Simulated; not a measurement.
Values are calculated unless marked as measured or tabulated.
Q: The mean radii <r> (bohr) of the occupied orbitals of an atom or ion are listed with their occupations. Code: a radial shooting solver on a logarithmic mesh with Libxc functionals. Model: Dirac Kohn-Sham, PBE, spin-unpolarised, spherical densities, finite nucleus; Fermi nuclear charge, rms radius of each element as measured or else 0.836 A^(1/3) + 0.57 fm.

| orbital | occ. | <r> |
|---|---|---|
| 1s1/2 | 2 | 0.01411 |
| 2s1/2 | 2 | 0.05847 |
| 2p1/2 | 2 | 0.04746 |
| 2p3/2 | 4 | 0.05741 |
| 3s1/2 | 2 | 0.1521 |
| 3p1/2 | 2 | 0.1430 |
| 3p3/2 | 4 | 0.1610 |
| 3d3/2 | 4 | 0.1390 |
| 3d5/2 | 6 | 0.1443 |
| 4s1/2 | 2 | 0.3317 |
| 4p1/2 | 2 | 0.3303 |
| 4p3/2 | 4 | 0.3663 |
| 4d3/2 | 4 | 0.3643 |
| 4d5/2 | 6 | 0.3753 |
| 4f5/2 | 6 | 0.3677 |
| 4f7/2 | 8 | 0.3732 |
| 5s1/2 | 2 | 0.6988 |
| 5p1/2 | 2 | 0.7294 |
| 5p3/2 | 4 | 0.8088 |
| 5d3/2 | 4 | 0.9168 |
| 5d5/2 | 6 | 0.9457 |
| 6s1/2 | 2 | 1.556 |
| 6p1/2 | 2 | 1.748 |
| 6p3/2 | 4 | 1.986 |
| 7s1/2 | 2 | 4.228 |
| 6d3/2 | 0.4 | 3.302 |
| 6d5/2 | 0.6 | 3.513 |
| 5f5/2 | 0.428571 | 1.760 |
| 5f7/2 | 0.571429 | 1.856 |

Name the element and its charge. Open shells, if any, are shared by 2j + 1.

A: Z = 90, thorium, charge 0: Th in [Rn] 5f1 6d1 7s2. The 1s radius gives Z: for a bare nucleus <r> = (2 gamma + 1)/(2Z) with gamma = sqrt(1 - (Z/c)^2), 0.01393 bohr for Z = 90, and screening makes it slightly larger (0.01411 here). The occupations add up to 90, and the charge is Z minus that.

Run time: the calculation behind this took 0.16 s of wall time on one thread (processor not recorded).
